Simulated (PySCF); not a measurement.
Theory: PySCF 2.14.0, delta-SCF UKS SCAN, pcX-2 on the ionised atom, pcseg-1 elsewhere, spin-free X2C. Geometries: GFN2-xTB; isolated species, one conformer each. Kα1 is taken as the energy difference of the 1s-hole and 2p3/2-hole states at the ground state's geometry. The 2p values add to the ΔSCF energy of one spin-free hole a correction within the shell (spin–orbit coupling, ligand field).

```
                                       site  Si 2p3/2 (eV)
Si1 in `[SiH3:1][O:2][SiH2:3][CH2:4][Cl:5]`         107.65
                 silicon in `[SiH3]NC1C=C1`         106.67
                 silicon in `Cl[SiH](Cl)Cl`         109.58
```

Problem. What are the Si 1s binding energies, and the Kα1 emission energies that follow?

Solution. 
| site | bonded to | 1s (eV) | 2p3/2 (eV) | Kα1 = 1s − 2p3/2 (eV) |
| --- | --- | --- | --- | --- |
| silicon in `[SiH3]NC1C=C1` | N and 3 H | 1846.48 | 106.67 | 1739.81 |
| Si1 in `[SiH3:1][O:2][SiH2:3][CH2:4][Cl:5]` | O and 3 H | 1847.54 | 107.65 | 1739.89 |
| silicon in `Cl[SiH](Cl)Cl` | 3 Cl and H | 1849.68 | 109.58 | 1740.10 |

Ranges: 1s 3.20 eV, 2p3/2 2.91 eV, Kα1 0.29 eV. A straight-line fit of 1s on 2p3/2 has slope 1.10.

Time and hardware: 3 timed runs behind this (inputs of 5 to 12 atoms) took 6.3 to 67 s of wall time each, on one thread of Arm Neoverse V1 or Arm Neoverse V2 (where recorded). Some hosts were shared with other jobs, which can slow a run.
